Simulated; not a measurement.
Reaction (substitution at a C–C bond): `CC1(F)OCO1` + `[OH][Ge]([F])([F])[F]` → `C[O][Ge]([F])([F])[F]` + `FC1OCO1`

Calculated with an electronic-structure code (gas phase, PBE0-D4/def2-TZVP geometries, no zero-point term in ΔE). CCSD(T)/CBS is the MP2 limit (def2-TZVPP, def2-QZVPP) plus CCSD(T) − MP2 in def2-TZVPP, frozen cores. Functionals use def2-TZVPP. For Ge outer-core shells are correlated without core-valence functions, which leaves a few kJ/mol of doubt a bond. Scalar relativity is left out up to krypton. One conformer a species, not always the lowest.

`CC1(F)OCO1`:

Z-matrix (Å, degrees):
```
C
F 1 1.362
O 1 1.401 2 110.4
O 1 1.401 2 110.4 3 -102.1
C 1 1.495 2 108.9 3 128.9
C 1 1.944 2 119.1 3 -51.0
H 5 1.089 1 109.8 2 180.0
H 5 1.090 1 109.3 2 59.7
H 5 1.090 1 109.3 2 -59.7
H 6 1.094 1 125.1 2 180.0
H 6 1.095 1 123.1 2 -0.0
```

`[OH][Ge]([F])([F])[F]`:

```xyz
6

O     0.459    1.221   -0.509
Ge   -0.202   -0.194    0.230
F    -1.239    0.299    1.475
F    -1.089   -1.153   -0.863
F     0.996   -1.209    0.891
H     1.075    1.036   -1.224
```

`C[O][Ge]([F])([F])[F]`:

Z-matrix (Å, degrees):
```
C
O 1 1.425
H 1 1.093 2 111.4
H 1 1.093 2 111.4 3 -122.6
H 1 1.090 2 106.6 3 118.7
Ge 2 1.724 1 120.5 3 61.8
F 6 1.696 2 108.7 1 179.4
F 6 1.705 2 112.6 1 -60.6
F 6 1.705 2 112.5 1 59.3
```

`FC1OCO1`:

Z-matrix (Å, degrees):
```
C
O 1 1.392
C 1 1.936 2 47.2
F 1 1.350 2 112.2 3 -115.6
O 1 1.392 2 94.4 3 0.6
H 1 1.095 2 115.4 3 121.3
H 3 1.095 1 124.3 2 -90.4
H 3 1.094 1 123.8 2 89.6
```

```
             level  ΔE (kJ/mol)
            PBE-D4         83.9
           PBE0-D4         87.1
            B2PLYP         83.4
               PBE         83.1
     HF/def2-TZVPP         77.3
    MP2/def2-TZVPP         91.7
SCS-MP2/def2-QZVPP         86.7
     MP2/CBS(def2)         94.5
```

Problem. What does CCSD(T)/CBS give? (Best estimate.)

Solution. Computed: +89.2 kJ/mol. The listed levels differ from it by -5.3, -2.1, -5.8, -6.1, -11.9, 2.5, -2.5, 5.3 kJ/mol.

Largest T1 diagnostic among the species: 0.012.

From PBE to PBE0 (25 % exact exchange), in def2-TZVPP and without D4, ΔE moves by +3.4 kJ/mol. In def2-TZVPP, CCSD(T) changes the Hartree–Fock value by +9.2 kJ/mol (the triples alone add +0.8 kJ/mol) and MP2 changes it by +14.4 kJ/mol.

CCSD(T)/CBS has its own doubt, a few kJ/mol and more with outer-core shells, so smaller differences from it don't rank the levels.

Wall times of runs on species here (6 to 11 atoms): PBE-D4/def2-TZVPP single point (4 runs), 1.5 to 17 s each on 2 to 4 threads; PBE0-D4/def2-TZVP relaxation (4 runs), 15 s to 2.1 min each on 2 to 4 threads, plus one NVIDIA H100 GPU for one of the runs; MP2/def2-QZVPP single point (4 runs), 10 s to 1.8 min each on 2 to 4 threads, plus one NVIDIA H100 GPU for one of the runs; CCSD(T)/def2-TZVPP single point (4 runs), 47 s to 3.1 min each on 2 to 4 threads, plus one NVIDIA H100 GPU for one of the runs. They ran on Arm Neoverse V1 or Arm Neoverse V2 (where recorded). Some hosts and some GPUs were shared with other jobs. The program was a development build.
